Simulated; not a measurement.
Basis-set series for CH₅GeNSSi. Charge 0, multiplicity 1. The bonds changed during the relaxation, so this is another structure than the one it started from. The structure was optimised at the PBE0-D4/def2-TZVP level. It is one conformer, not always the lowest.

```xyz
10

Si    0.201    1.572    0.859
S     1.868    0.357    0.372
Ge    0.970   -1.719    0.735
C    -0.705   -1.565   -2.131
N    -0.253   -1.585   -1.083
H    -0.221    1.396    2.272
H    -0.963    1.274   -0.020
H     0.577    2.999    0.649
H    -0.348   -1.188    1.460
H    -1.127   -1.540   -3.114
```

```json
{"functional": "PBE0-D4", "basis": "def2-TZVPP", "functions": "264", "energy (Eh)": "-2859.97733", "HOMO (eV)": "-6.31", "LUMO (eV)": "-1.27"}
{"functional": "PBE0-D4", "basis": "def2-QZVPP", "functions": "493", "energy (Eh)": "-2860.04900", "HOMO (eV)": "-6.35", "LUMO (eV)": "-1.34"}
{"functional": "ωB97M-V", "basis": "def2-TZVPP", "functions": "264", "energy (Eh)": "-2860.41454", "HOMO (eV)": "-8.31", "LUMO (eV)": "0.86"}
{"functional": "ωB97M-V", "basis": "def2-QZVPP", "functions": "493", "energy (Eh)": "-2860.48324", "HOMO (eV)": "-8.35", "LUMO (eV)": "0.69"}
```

(1) Give the rows for def2-SVP. (Estimate.)

Answers

(1) The program gave:
| functional | basis | functions | energy (Eh) | HOMO (eV) | LUMO (eV) |
| --- | --- | --- | --- | --- | --- |
| PBE0-D4 | def2-SVP | 121 | -2859.36667 | -6.28 | -1.12 |
| ωB97M-V | def2-SVP | 121 | -2859.80027 | -8.23 | 1.10 |

Positive LUMOs are unbound and depend on the basis. Scalar relativity is left out up to krypton.

Wall-clock times of runs on this molecule (10 atoms): PBE0-D4/def2-SVP single point, 1.3 s; wB97M-V/def2-SVP single point, 5.5 s; B97M-V/def2-TZVPP single point, 10 s; wB97M-V/def2-TZVPP single point, 13 s; wB97M-V/def2-QZVPP single point, 24 s; PBE0-D4/def2-TZVP relaxation, 3.2 min. They ran on 4 threads of Arm Neoverse V2. The hosts were shared, so the times are rough. The program was a development build.
